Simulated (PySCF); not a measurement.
## H$_{3}$GeS, SMILES `[SH][GeH2]` (charge 0, multiplicity 2)

Level of theory: PBE-D3(BJ)/def2-TZVP // r2SCAN-D4/def2-TZVP (PySCF 2.14.0).

```yaml
highest_occupied_spin_orbital: -4.96 eV
dipole_moment: 0.92 D
total_energy: -2476.5019 Ha
cost: very roughly 100 core-seconds
```

Bonded distances (Å): S1–Ge2 2.223, S1–H3 1.344, Ge2–H4 1.543, Ge2–H5 1.547. Angles (°): Ge2–S1–H3 94.2, S1–Ge2–H4 104.3, S1–Ge2–H5 109.0, H4–Ge2–H5 110.5.
Charge 0, spin multiplicity 2.
